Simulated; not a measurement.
Reactions of `O[CH]([SiH3])[GeH3]`.

Computed with an electronic-structure code on PBE0-D4/def2-TZVP structures; ΔE is electronic, products minus reactants. CCSD(T)/CBS adds triple-zeta CCSD(T) − MP2 to the extrapolated MP2 energy (def2 sets, frozen cores). This one scheme is used for every species. Double bonds are as drawn, so ΔE can hold a change between cis and trans. Functionals use def2-TZVPP. B3LYP here is the variant with VWN-RPA as its local correlation; programs differ in this. For As, Ga, Ge outer-core shells are correlated without core-valence functions, which leaves a few kJ/mol of doubt a bond. Scalar relativity is left out up to krypton. Each species was taken in one conformer, which may not be the lowest.

```tsv
reaction	B3LYP-D4 (kJ/mol)	PBE0-D4 (kJ/mol)
`O[CH]([SiH3])[GeH3]` + `N[SiH2]O[SiH3]` → `[SiH3]N[SiH2]O[SiH3]` + `O[CH2][GeH3]`	-68	-62
`O[CH]([SiH3])[GeH3]` + `[OH][Ga]([OH])[OH]` → `[OH][Ga]([OH])[O][SiH3]` + `O[CH2][GeH3]`	-112	-102
`O[CH]([SiH3])[GeH3]` + `OC(O)(O)O` → `OC(O)(O)O[SiH3]` + `O[CH2][GeH3]`	-93	-82
`O[CH]([SiH3])[GeH3]` + `C/N=C/Cl` → `C/N=[CH]\[GeH3]` + `OC([SiH3])Cl`	5	8
`O[CH]([SiH3])[GeH3]` + arsine → `OC([SiH3])[AsH2]` + GeH₄	4	5
`O[CH]([SiH3])[GeH3]` + `CB(O)S` → `CB(S)O[SiH3]` + `O[CH2][GeH3]`	-99	-87
`O[CH]([SiH3])[GeH3]` + H₂ → `O[CH2][GeH3]` + SiH₄	-34	-32
`O[CH]([SiH3])[GeH3]` + `[CH3][AlH][SH]` → `[CH3][AlH][S][SiH3]` + `O[CH2][GeH3]`	-71	-74
`O[CH]([SiH3])[GeH3]` + `C=N[SiH2]N` → `C=N[SiH2]N[SiH3]` + `O[CH2][GeH3]`	-66	-61
`O[CH]([SiH3])[GeH3]` + `N[SiH3]` → `OC([SiH3])N[SiH3]` + GeH₄	17	19
```

Task: Give the CCSD(T)/CBS values in the same order. (An estimate is asked.)

Result: the program gave: -66, -109, -90, 5, 7, -95, -30, -71, -65, 27 kJ/mol.

Largest T1 diagnostic: 0.014, for `[OH][Ga]([OH])[OH]`.

Wall-clock times of runs on species here (2 to 14 atoms): PBE0-D4/def2-TZVPP single point (24 runs), 0.05 to 6.5 s each on 2 to 4 threads, plus one NVIDIA H100 GPU for one of the runs; PBE0-D4/def2-TZVP vibrational analysis (16 runs), 0.15 s to 3.5 min each on 2 to 4 threads. They ran on various AMD EPYC, Arm Neoverse and Intel Xeon processors (where recorded). Some hosts and some GPUs were shared, and the program was a development build.
